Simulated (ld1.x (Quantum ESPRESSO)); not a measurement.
## barium (Ba): RRKJ pseudisation with PBE, scalar-relativistic reference atom.

The input file (ld1.x (Quantum ESPRESSO) 7.5):

```
&input
   title='Ba', zed=56., rel=1, dft='PBE', iswitch=3,
   config='[Xe] 5d0 6s1 6p1',
   nld=3, rlderiv=4.55, eminld=-2.0, emaxld=5.0, deld=0.02
 /
 &inputp
   pseudotype=2, tm=.false., rho0=0.005, lloc=-1, rcloc=3.20,
   nlcc=.true., new_core_ps=.true., rcore=3.00,
   file_pseudopw='Ba.UPF', file_wfcaegen='ae.wfc', file_wfcncgen='nc.wfc', file_beta='beta', file_chi='chi'
 /
3
6S  1  0   1.00   0.00  3.10  3.10  0.0
6P  2  1   1.00   0.00  4.20  4.20  0.0
5D  3  2   0.00   0.00  3.00  3.00  0.0
 &test
   configts(1)='5d0 6s1 6p1'
 /
```

Command:

```bash
ld1.x < Ba.in > Ba.out
```

Output (shortened: banner, matrices, multipoles, cross overlaps and the repeated all-electron block are left out):

```
[... start of the log left out ...]
     s(4S/4S) =  1.000000  <r> =   0.6739  <r2> =    0.5123  r(max) =   0.6217
     s(4P/4P) =  1.000000  <r> =   0.7155  <r2> =    0.5822  r(max) =   0.6535
     s(3D/3D) =  1.000000  <r> =   0.2666  <r2> =    0.0839  r(max) =   0.2148
     s(5S/5S) =  1.000000  <r> =   1.6373  <r2> =    3.0125  r(max) =   1.4728
     s(5P/5P) =  1.000000  <r> =   1.9135  <r2> =    4.1526  r(max) =   1.6689
     s(4D/4D) =  1.000000  <r> =   0.8003  <r2> =    0.7442  r(max) =   0.6957
     s(5D/5D) =  1.000000  <r> =   3.3806  <r2> =   13.8912  r(max) =   2.4282
     s(6S/6S) =  1.000000  <r> =   4.7137  <r2> =   25.0880  r(max) =   4.1048
     s(6P/6P) =  1.000000  <r> =   6.2199  <r2> =   43.8166  r(max) =   5.3369

     ------------------------ End of All-electron run ------------------------

     --------------------- Generating NC pseudopotential ---------------------

      Generating local potential from pseudized AE potential:
      Matching radius rcloc =   3.2000

      Local pseudo, rcloc= 3.237 Estimated cut-off energy=     2.37 Ry

      Computing core charge for nlcc:

       r > 3.00 : true rho core
      Core charge pseudized with two Bessel functions
      Integrated core pseudo-charge :   8.48
     Message from routine compute phi:
     negative determinant

      ld=   0.482571 f2ae  0.299158 faenor  0.130356
           0        1252        1251   99.449334081535781

 %%%%%%%%%%%%%%%%%%%%%%%%%%%%%%%%%%%%%%%%%%%%%%%%%%%%%%%%%%%%%%%%%%%%%%%%%%%%%%
     Error in routine compute_chi (1):
     n is too large
 %%%%%%%%%%%%%%%%%%%%%%%%%%%%%%%%%%%%%%%%%%%%%%%%%%%%%%%%%%%%%%%%%%%%%%%%%%%%%%

     stopping ...
```

The run stopped because the Bessel-function wave could not be built (negative determinant in compute_phi), and the routine for χ then failed on it.

The run took about 0.12 s on one core of a shared server CPU.
